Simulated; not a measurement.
Computed with an electronic-structure code on PBE0-D4/def2-TZVP structures; ΔE is electronic, products minus reactants. CBS: MP2 limit from def2 TZ/QZ plus the TZ coupled-cluster correction, frozen cores. DFT in def2-TZVPP. B3LYP here is the variant with VWN-RPA as its local correlation; programs differ in this. HSE06 is defined as in plane-wave codes. For Li outer-core shells are correlated without core-valence functions, which leaves a few kJ/mol of doubt a bond. Each species was taken in one conformer, which may not be the lowest.

Consider the ligand exchange at a Li–C bond: `[Li][c]1ccccc1` + `O=C/C=C\O` → `[Li-]1[O]C=CC=[O+]1` + benzene.

```csv
level,ΔE (kJ/mol),difference from CCSD(T)/CBS
LDA (SPW92),-301.8,11.4
PBE-D4,-309.4,3.8
revPBE-D4,-307.5,5.7
BLYP-D4,-320.5,-7.3
r2SCAN-D4,-320.5,-7.3
B97M-V,-325.0,-11.8
PBE0-D4,-317.6,-4.4
B3LYP-D4,-327.6,-14.4
r2SCANh-D4,-322.4,-9.2
r2SCAN0-D4,-324.9,-11.7
HSE06-D4,-317.2,-4.0
BHLYP-D4,-338.1,-24.9
CAM-B3LYP-D4,-329.3,-16.1
ωB97X-V,-320.5,-7.3
ωB97M-V,-316.8,-3.6
B2PLYP,-323.5,-10.3
PBE,-310.1,3.1
revPBE,-310.6,2.6
BLYP,-322.3,-9.1
PBE0,-318.3,-5.1
B3LYP,-328.8,-15.6
r2SCANh,-322.6,-9.4
r2SCAN0,-325.2,-12.0
HSE06,-317.8,-4.6
BHLYP,-338.9,-25.7
LC-ωPBE,-321.1,-7.9
HF/def2-SVP,-361.8,-48.6
MP2/def2-SVP,-328.9,-15.7
CCSD/def2-SVP,-332.9,-19.7
CCSD(T)/def2-SVP,-327.1,-13.9
HF/def2-TZVPP,-347.1,-33.9
SCS-MP2/def2-TZVPP,-314.4,-1.2
CCSD/def2-TZVPP,-315.9,-2.7
CCSD(T)/def2-TZVPP,-308.3,4.9
HF/def2-QZVPP,-348.4,-35.2
MP2/def2-QZVPP,-312.7,0.5
SCS-MP2/def2-QZVPP,-317.6,-4.4
HF/CBS(def2),-348.6,-35.4
MP2/CBS(def2),-314.3,-1.1
CCSD/CBS(def2),-320.7,-7.5
CCSD(T)/CBS,-313.2,0
```

Largest T1 diagnostic among the species: 0.018.

From BLYP to BHLYP (50 % exact exchange), in def2-TZVPP and without D4, ΔE moves by −16.6 kJ/mol. In def2-TZVPP, CCSD(T) changes the Hartree–Fock value by +38.7 kJ/mol (the triples alone add +7.5 kJ/mol) and MP2 changes it by +37.6 kJ/mol.

CCSD(T)/CBS has its own doubt, a few kJ/mol and more with outer-core shells, so smaller differences from it don't rank the levels.

Wall-clock times of runs on species here (9 to 12 atoms): HSE06-D4/def2-TZVPP single point, 2.2 s on 2 threads; BHLYP-D4/def2-TZVPP single point (4 runs), 2.4 to 4.5 s each on 2 to 4 threads; r2SCANh-D4/def2-TZVPP single point (4 runs), 3.6 to 6 s each on 2 to 4 threads; CCSD(T)/def2-SVP single point (4 runs), 3 to 8.1 s each on 2 to 4 threads; CCSD(T)/def2-QZVPP single point, 19 s on one NVIDIA H100 GPU, with 2 threads; PBE0-D4/def2-TZVP vibrational analysis (3 runs), 84 s to 3.9 min each on 2 to 4 threads. The processor was Arm Neoverse V1 (where recorded). Some hosts and some GPUs were shared, so the times are rough. The program was a development build.
